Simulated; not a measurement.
Start from `[CH3][Zn][CH2][CH2][GeH3]` and change one atom or group to get `C[CH2][Zn][CH3]`.

PBE0-D4/def2-TZVP geometries, multiplicity 1. Each molecule was computed in one conformer, which needn't be the lowest.

Scalar relativity is left out up to krypton.

```tsv
property	`[CH3][Zn][CH2][CH2][GeH3]`
HOMO energy (B3LYP/def2-TZVPP) / eV	-6.64
LUMO energy (B3LYP/def2-TZVPP) / eV	-0.36
size of the dipole moment (B3LYP/def2-TZVPP) / D	0.92
size of the dipole moment (ωB97M-V/def2-TZVPP) / D	0.89
LUMO energy (PBE0/def2-TZVPP) / eV	-0.10
HOMO energy (PBE0/def2-TZVPP) / eV	-6.84
```

Q: Give the same properties after the change, and the shifts. (Best estimate.)

A: The calculation gave: 
```
                                          property  `C[CH2][Zn][CH3]`  shift
               HOMO energy (B3LYP/def2-TZVPP) / eV              -6.56   0.08
               LUMO energy (B3LYP/def2-TZVPP) / eV              -0.23   0.13
  size of the dipole moment (B3LYP/def2-TZVPP) / D               0.13  -0.79
size of the dipole moment (ωB97M-V/def2-TZVPP) / D               0.13  -0.76
                LUMO energy (PBE0/def2-TZVPP) / eV               0.05   0.15
                HOMO energy (PBE0/def2-TZVPP) / eV              -6.76   0.08
```

With PBE0 the HOMO rises by 0.08 eV and the LUMO rises by 0.15 eV, so the gap widens by about 0.07 eV. PBE moves the HOMO by 0.09 eV and ωB97M-V by 0.07 eV. Dipoles are sizes alone; their direction can turn.

B3LYP here is the variant with VWN-RPA as its local correlation; programs differ in this.

Positive LUMOs are unbound, so they and the gaps depend on the basis.

Wall times of runs on species here (12 to 15 atoms): PBE0-D4/def2-TZVPP single point (2 runs), 5.5 to 11 s each on 2 threads, plus one NVIDIA H100 GPU for one of the runs; PBE0-D4/def2-TZVP vibrational analysis (2 runs), 99 s to 3.3 min each on one NVIDIA H100 GPU, with 2 threads. The processor was AMD EPYC 7R13. The hosts and some GPUs were shared with other jobs. The program was a development build.
